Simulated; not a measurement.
Computed with an electronic-structure code on PBE0-D4/def2-TZVP structures; ΔE is electronic, products minus reactants. CCSD(T)/CBS adds triple-zeta CCSD(T) − MP2 to the extrapolated MP2 energy (def2 sets, frozen cores). This one scheme is used for every species. Functionals use def2-TZVPP. B3LYP here is the variant with VWN-RPA as its local correlation; programs differ in this. Each species was taken in one conformer, which may not be the lowest.

Reaction (formal exchange of groups at a B–Cl bond): `CB(C)Cl` + CH₃OH → `CB(C)CO` + HCl

Q: Is it downhill or uphill in electronic energy at CCSD(T)/CBS, and by how much? (An estimate is asked.)

A: Computed: Uphill: ΔE = +100.9 kJ/mol.

Q: What do these levels give: PBE0-D4, B3LYP-D4, ωB97X-V, ωB97M-V, B2PLYP, PBE, B3LYP, CCSD/def2-TZVPP, CCSD(T)/def2-TZVPP, MP2/def2-QZVPP, HF/CBS(def2), CCSD/CBS(def2)? (Best estimate.)

A: The calculation gave: PBE0-D4 100.1, B3LYP-D4 101.4, ωB97X-V 100.4, ωB97M-V 99.5, B2PLYP 105.3, PBE 100.8, B3LYP 104.6, CCSD/def2-TZVPP 100.5, CCSD(T)/def2-TZVPP 100.5, MP2/def2-QZVPP 105.7, HF/CBS(def2) 112.6, CCSD/CBS(def2) 100.9 kJ/mol.

Largest T1 diagnostic among the species: 0.010.

In def2-TZVPP, CCSD(T) changes the Hartree–Fock value by −12.7 kJ/mol (the triples alone add −0.0 kJ/mol) and MP2 changes it by −7.5 kJ/mol. The D4 term adds −3.2 kJ/mol with B3LYP and −2.0 kJ/mol with PBE0; it sums over pairs of atoms, weighted by their polarisabilities, and B3LYP, whose exchange is more repulsive, gets the larger term.

Wall times of runs on species here (2 to 14 atoms): PBE0-D4/def2-TZVPP single point (4 runs), 0.2 to 4.8 s each on 2 to 4 threads; wB97X-V/def2-TZVPP single point (4 runs), 0.6 to 13 s each on 2 to 4 threads; CCSD(T)/def2-TZVPP single point (4 runs), 0.25 s to 6.5 min each on 2 to 4 threads; CCSD(T)/def2-QZVPP single point (2 runs), 0.95 to 87 s each on 2 threads. They ran on Arm Neoverse N1 or Arm Neoverse V1 (where recorded). Some hosts were shared, and the program was a development build.
